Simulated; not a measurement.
# Nudged elastic band run: GeH₇OP

Input file:

```yaml
crystal:
  periodic: [false, false, false]
  atoms:
    - { symbol: Ge, position_ang: [-0.566043, 0.762252, -0.24216] }
    - { symbol: O, position_ang: [0.060002, 0.037828, 1.268623] }
    - { symbol: H, position_ang: [-0.623798, -0.091799, 1.934415] }
    - { symbol: H, position_ang: [0.673035, 0.903248, -1.132494] }
    - { symbol: H, position_ang: [-1.196532, 2.137651, 0.058561] }
    - { symbol: H, position_ang: [-1.61689, -0.166532, -0.884568] }
    - { symbol: P, position_ang: [1.803619, -3.354625, 1.887544] }
    - { symbol: H, position_ang: [1.37156, -3.927094, 0.651406] }
    - { symbol: H, position_ang: [3.070958, -2.968648, 1.353458] }
    - { symbol: H, position_ang: [1.20569, -2.086481, 1.608416] }
basis:
  gaussian: { orbitals: def2-SVP }
hamiltonian:
  xc: pbe0
neb:
  order_check: false
  images: 7
  f_tol: 0.05
  max_iterations: 60
  final_atoms:
    - { symbol: Ge, position_ang: [0.44703313, -0.14748968, -0.44247456] }
    - { symbol: O, position_ang: [-0.78360076, -0.58809502, 2.4604925] }
    - { symbol: H, position_ang: [-1.07300041, -1.4932359, 2.62025528] }
    - { symbol: H, position_ang: [1.15120268, 0.02071811, -1.80749908] }
    - { symbol: H, position_ang: [0.4546472, 1.20623481, 0.28110004] }
    - { symbol: H, position_ang: [-0.99826987, -0.60860809, -0.6740114] }
    - { symbol: P, position_ang: [1.59490405, -1.7155034, 0.85564962] }
    - { symbol: H, position_ang: [0.72439205, -2.79291307, 0.50588318] }
    - { symbol: H, position_ang: [2.56078389, -2.06822347, -0.13666498] }
    - { symbol: H, position_ang: [0.10350904, -0.56708429, 2.84047039] }
  initial_path:
    images:
      - { positions_ang: [[-0.566043, 0.762252, -0.24216], [0.060002, 0.037828, 1.268623], [-0.623798, -0.091799, 1.934415], [0.673035, 0.903248, -1.132494], [-1.196532, 2.137651, 0.058561], [-1.61689, -0.166532, -0.884568], [1.803619, -3.354625, 1.887544], [1.37156, -3.927094, 0.651406], [3.070958, -2.968648, 1.353458], [1.20569, -2.086481, 1.608416]] }
      - { positions_ang: [[-0.4199811, 0.5794977, -0.17358502], [0.03488863, 0.01035532, 1.48866957], [-0.70758517, -0.16091763, 2.06244404], [0.87815807, 0.69101847, -0.96008596], [-1.07168886, 1.93341589, -0.06652106], [-1.38699449, -0.42636958, -0.80469449], [1.68685159, -3.02712337, 1.6104187], [1.16461382, -3.74682398, 0.63388161], [2.93526794, -2.76396606, 1.01858862], [1.06807058, -1.84328675, 1.694085]] }
      - { positions_ang: [[-0.27391919, 0.3967434, -0.10501004], [0.00977526, -0.01711736, 1.70871613], [-0.79137234, -0.23003627, 2.19047308], [1.08328114, 0.47878893, -0.78767792], [-0.94684573, 1.72918078, -0.19160313], [-1.15709898, -0.68620716, -0.72482098], [1.57008419, -2.69962174, 1.3332934], [0.95766764, -3.56655395, 0.61635721], [2.79957788, -2.55928413, 0.68371924], [0.93045115, -1.6000925, 1.779754]] }
      - { positions_ang: [[-0.12785729, 0.21398911, -0.03643506], [-0.01533811, -0.04459004, 1.9287627], [-0.87515951, -0.2991549, 2.31850212], [1.2884042, 0.2665594, -0.61526988], [-0.82200259, 1.52494567, -0.31668519], [-0.92720348, -0.94604474, -0.64494747], [1.45331678, -2.37212011, 1.05616811], [0.75072145, -3.38628393, 0.59883282], [2.66388781, -2.35460219, 0.34884986], [0.79283173, -1.35689825, 1.865423]] }
      - { positions_ang: [[0.01820461, 0.03123481, 0.03213992], [-0.04045148, -0.07206272, 2.14880926], [-0.95894668, -0.36827354, 2.44653116], [1.49352727, 0.05432986, -0.44286184], [-0.69715946, 1.32071056, -0.44176726], [-0.69730797, -1.20588232, -0.56507396], [1.33654937, -2.04461849, 0.77904281], [0.54377527, -3.20601391, 0.58130842], [2.52819775, -2.14992026, 0.01398048], [0.6552123, -1.113704, 1.95109201]] }
      - { positions_ang: [[0.12541174, -0.01344631, -0.0865137], [-0.2262388, -0.2010708, 2.22673007], [-0.98746011, -0.64951413, 2.48996219], [1.40794612, 0.04592693, -0.78402115], [-0.40920779, 1.29209162, -0.26105043], [-0.77254844, -1.05656376, -0.59230832], [1.40113804, -1.96233971, 0.79819451], [0.58892947, -3.1027387, 0.56245211], [2.53634429, -2.12949606, -0.02368089], [0.51728649, -0.97704908, 2.1734366]] }
      - { positions_ang: [[0.23261887, -0.05812744, -0.20516732], [-0.41202612, -0.33007887, 2.30465088], [-1.01597355, -0.93075472, 2.53339322], [1.32236497, 0.03752399, -1.12518046], [-0.12125613, 1.26347268, -0.08033361], [-0.84778892, -0.9072452, -0.61954268], [1.46572671, -1.88006094, 0.81734622], [0.63408366, -2.99946349, 0.5435958], [2.54449082, -2.10907186, -0.06134225], [0.37936067, -0.84039415, 2.3957812]] }
      - { positions_ang: [[0.339826, -0.10280856, -0.32382094], [-0.59781344, -0.45908695, 2.38257169], [-1.04448698, -1.21199531, 2.57682425], [1.23678382, 0.02912105, -1.46633977], [0.16669554, 1.23485375, 0.10038322], [-0.9230294, -0.75792665, -0.64677704], [1.53031538, -1.79778217, 0.83649792], [0.67923786, -2.89618828, 0.52473949], [2.55263736, -2.08864767, -0.09900362], [0.24143486, -0.70373922, 2.6181258]] }
      - { positions_ang: [[0.44703313, -0.14748968, -0.44247456], [-0.78360076, -0.58809502, 2.4604925], [-1.07300041, -1.4932359, 2.62025528], [1.15120268, 0.02071811, -1.80749908], [0.4546472, 1.20623481, 0.28110004], [-0.99826987, -0.60860809, -0.6740114], [1.59490405, -1.7155034, 0.85564962], [0.72439205, -2.79291307, 0.50588318], [2.56078389, -2.06822347, -0.13666498], [0.10350904, -0.56708429, 2.84047039]] }
```

Run as:

```bash
$ dft run input.yaml --threads 2 --pin off --max-ram 3072MiB --backend cpu --events-out ev --progress --plain --runs-dir out
```

Output, in part (warnings, iteration lines, the closing report on the highest movable image, with atoms numbered from 0):

```
NEB end point (image 0): max|allowed force component| = 4.805e-3 eV/Å (the criterion of neb.relax_end_points is 1.000e-2)
NEB end point (image 8): max|allowed force component| = 2.964e-2 eV/Å (the criterion of neb.relax_end_points is 1.000e-2)
NEB iter   1: max|band force component| = 4.550e0 eV/Å  barrier→ = 3.2827 eV  barrier← = 3.4248 eV  Δτ_max = 0.2000 Å  (218 SCF iters)
NEB iter   2: max|band force component| = 2.335e0 eV/Å  barrier→ = 2.5307 eV  barrier← = 2.6728 eV  Δτ_max = 0.2000 Å  (192 SCF iters)
NEB iter   3: max|band force component| = 9.070e-1 eV/Å  barrier→ = 2.0989 eV  barrier← = 2.2411 eV  Δτ_max = 0.1992 Å  (183 SCF iters)
NEB iter   4: max|band force component| = 8.092e-1 eV/Å  barrier→ = 1.9429 eV  barrier← = 2.0851 eV  Δτ_max = 0.1987 Å  (184 SCF iters)
NEB iter   5: max|band force component| = 3.980e-1 eV/Å  barrier→ = 1.9172 eV  barrier← = 2.0594 eV  CI = image 4  Δτ_max = 0.2000 Å  (179 SCF iters)
NEB iter   6: max|band force component| = 5.257e-1 eV/Å  barrier→ = 1.7468 eV  barrier← = 1.8889 eV  CI = image 4  Δτ_max = 0.1010 Å  (180 SCF iters)
NEB iter   7: max|band force component| = 7.648e-1 eV/Å  barrier→ = 1.7219 eV  barrier← = 1.8641 eV  CI = image 4  Δτ_max = 0.0499 Å  (179 SCF iters)
NEB iter   8: max|band force component| = 5.614e-1 eV/Å  barrier→ = 1.7979 eV  barrier← = 1.9401 eV  CI = image 4  Δτ_max = 0.1014 Å  (176 SCF iters)
NEB iter   9: max|band force component| = 6.102e-1 eV/Å  barrier→ = 1.8740 eV  barrier← = 2.0161 eV  CI = image 4  Δτ_max = 0.0500 Å  (171 SCF iters)
NEB iter  10: max|band force component| = 4.927e-1 eV/Å  barrier→ = 1.8634 eV  barrier← = 2.0055 eV  CI = image 4  Δτ_max = 0.0502 Å  (167 SCF iters)
NEB iter  11: max|band force component| = 3.170e-1 eV/Å  barrier→ = 1.8535 eV  barrier← = 1.9956 eV  CI = image 4  Δτ_max = 0.0499 Å  (169 SCF iters)
NEB iter  12: max|band force component| = 2.059e-1 eV/Å  barrier→ = 1.8475 eV  barrier← = 1.9897 eV  CI = image 4  Δτ_max = 0.0500 Å  (164 SCF iters)
NEB iter  13: max|band force component| = 1.727e-1 eV/Å  barrier→ = 1.8437 eV  barrier← = 1.9859 eV  CI = image 4  Δτ_max = 0.0500 Å  (160 SCF iters)
NEB iter  14: max|band force component| = 1.144e-1 eV/Å  barrier→ = 1.8406 eV  barrier← = 1.9828 eV  CI = image 4  Δτ_max = 0.0504 Å  (160 SCF iters)
NEB iter  15: max|band force component| = 1.251e-1 eV/Å  barrier→ = 1.8384 eV  barrier← = 1.9805 eV  CI = image 4  Δτ_max = 0.0250 Å  (162 SCF iters)
NEB iter  16: max|band force component| = 1.101e-1 eV/Å  barrier→ = 1.8367 eV  barrier← = 1.9788 eV  CI = image 4  Δτ_max = 0.0250 Å  (165 SCF iters)
NEB iter  17: max|band force component| = 1.280e-1 eV/Å  barrier→ = 1.8366 eV  barrier← = 1.9788 eV  CI = image 4  Δτ_max = 0.0250 Å  (160 SCF iters)
NEB iter  18: max|band force component| = 1.263e-1 eV/Å  barrier→ = 1.8390 eV  barrier← = 1.9811 eV  CI = image 4  Δτ_max = 0.0251 Å  (166 SCF iters)
NEB iter  19: max|band force component| = 1.110e-1 eV/Å  barrier→ = 1.8365 eV  barrier← = 1.9787 eV  CI = image 4  Δτ_max = 0.0253 Å  (160 SCF iters)
NEB iter  20: max|band force component| = 5.344e-2 eV/Å  barrier→ = 1.8357 eV  barrier← = 1.9778 eV  CI = image 4  Δτ_max = 0.0504 Å  (160 SCF iters)
NEB iter  21: max|band force component| = 7.991e-2 eV/Å  barrier→ = 1.8346 eV  barrier← = 1.9768 eV  CI = image 4  Δτ_max = 0.0250 Å  (160 SCF iters)
NEB iter  22: max|band force component| = 6.247e-2 eV/Å  barrier→ = 1.8354 eV  barrier← = 1.9775 eV  CI = image 4  Δτ_max = 0.0250 Å  (153 SCF iters)
NEB iter  23: max|band force component| = 3.801e-2 eV/Å  barrier→ = 1.8353 eV  barrier← = 1.9774 eV  CI = image 4  Δτ_max = 0.0000 Å  (327 SCF iters)
Total energy: -67941.32081073 eV, -2496.7974875132 hartree
Atom 0 at    -0.015786    -0.001273    -0.099314 Å, force    -0.011441     0.001974    -0.011947 eV/Å
Atom 1 at     0.109564    -0.133298     1.864389 Å, force    -0.017287    -0.006636     0.022819 eV/Å
Atom 2 at    -0.686953     0.080441     2.372195 Å, force     0.001366     0.015485    -0.003473 eV/Å
Atom 3 at     1.256604     0.509689    -0.781552 Å, force     0.003944    -0.003594     0.000379 eV/Å
Atom 4 at    -0.914660     1.267982     0.120480 Å, force     0.003878    -0.004579     0.001678 eV/Å
Atom 5 at    -0.939934    -0.981709    -0.841855 Å, force    -0.001134     0.002070    -0.003641 eV/Å
Atom 6 at     1.306658    -2.272347     0.777241 Å, force     0.006229     0.006582     0.003372 eV/Å
Atom 7 at     0.810704    -3.544117     0.401779 Å, force    -0.002439     0.000748    -0.001498 eV/Å
Atom 8 at     2.705423    -2.489219     0.744458 Å, force    -0.000896    -0.001338     0.000868 eV/Å
Atom 9 at     0.549982    -1.190350     1.945381 Å, force     0.017782    -0.010714    -0.008558 eV/Å
Dipole moment:    -0.346554     0.201991     0.194917 e Å
```

The run converged. Neighbouring images differ by up to 1.5 eV, so the band resolves the path poorly. A vibrational analysis at the climbing image gives one clearly imaginary mode, 792i cm⁻¹: a first-order saddle point. The orbitals stay closed-shell, which can raise the energy where a bond breaks towards radicals; this wasn't checked here.

Final band (atoms are numbered from 1 in the order of the input):

```tsv
image	path coordinate (Å)	energy (eV)	Ge1–O2 (Å)	P7–H10 (Å)	Ge1–P7 (Å)
0	0.00	0.00	1.79	1.43	5.21
1	1.03	0.00	1.79	1.43	4.85
2	2.05	0.01	1.79	1.43	4.39
3	3.08	0.59	1.82	1.46	3.59
4	4.11	1.84	1.97	1.76	2.77
5	5.65	0.32	2.93	2.17	2.40
6	7.18	-0.06	3.68	2.62	2.34
7	8.73	-0.08	3.56	2.60	2.34
8	10.26	-0.14	3.18	2.74	2.34
```

The run took 10 min on 2 threads of Arm Neoverse N1 (shared host), peak memory 0.23 GiB.
